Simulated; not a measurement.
`C[CH](C)[AlH][NH2]` → `[NH2][AlH2]` + propene at 500 K and 1 bar (β-hydride elimination).

Calculated with an electronic-structure code (gas phase, PBE0-D4/def2-TZVP geometries, no zero-point term in ΔE). CBS: MP2 limit from def2 TZ/QZ plus the TZ coupled-cluster correction, frozen cores. This one scheme is used for every species. Each species was taken in one conformer, which may not be the lowest.

| species | CCSD(T)/CBS energy (Eh) | H − E (kJ/mol) | S (J/(mol·K)) |
| --- | --- | --- | --- |
| `C[CH](C)[AlH][NH2]` | -416.93450 | 385.8 | 449.3 |
| `[NH2][AlH2]` | -299.14566 | 129.9 | 289.4 |
| `C=CC` | -117.74610 | 238.4 | 304.6 |

H − E and S are ideal-gas, rigid-rotor, harmonic terms from PBE0-D4/def2-TZVP, for one conformer and one mirror image of each species. 1 Eh = 2625.50 kJ/mol, R = 8.31446 J/(mol·K).

**Question.** By hand: ΔE, ΔH, ΔS and ΔG.

**Answer.** ΔE = (-299.14566) + (-117.74610) − (-416.93450) = 0.04274 Eh = 112.2 kJ/mol. Δ(H − E) = 129.9 + 238.4 − 385.8 = -17.5, so ΔH = 94.7 kJ/mol. ΔS = 289.4 + 304.6 − 449.3 = 144.7 J/(mol·K). ΔG = 94.7 − 500 × (144.7)/1000 = 22.4 kJ/mol.

**Question.** By hand: the equilibrium constant, and the temperature at which ΔG would vanish if ΔH and ΔS stayed fixed.

**Answer.** log₁₀ K = −ΔG/(RT ln 10) = -2.3. ΔG = 0 at ΔH/ΔS = 654 K.

The number of gas molecules changes by +1, which sets the sign of ΔS. A doubt of 5 kJ/mol in ΔE shifts log₁₀ K by 0.5 here. Other conformers and mirror images would add mixing entropy, several J/(mol·K) or more a flexible species. Modes under 60 cm⁻¹, often nearly free rotors, make the harmonic entropy too high. These are equilibria of isolated gas molecules and say nothing of rates. Largest T1 diagnostic: 0.011 (customary marks: 0.02 for closed shells, 0.045 for open ones).

Wall times of runs on species here (6 to 15 atoms): PBE0-D4/def2-TZVP relaxation (3 runs), 10 to 37 s each on 2 threads, plus one NVIDIA H100 GPU for one of the runs; PBE0-D4/def2-TZVP vibrational analysis (3 runs), 38 s to 3.3 min each on 2 threads, plus one NVIDIA H100 GPU for one of the runs. The processor was AMD EPYC 7R13 (where recorded). Some hosts and some GPUs were shared, and the program was a development build.
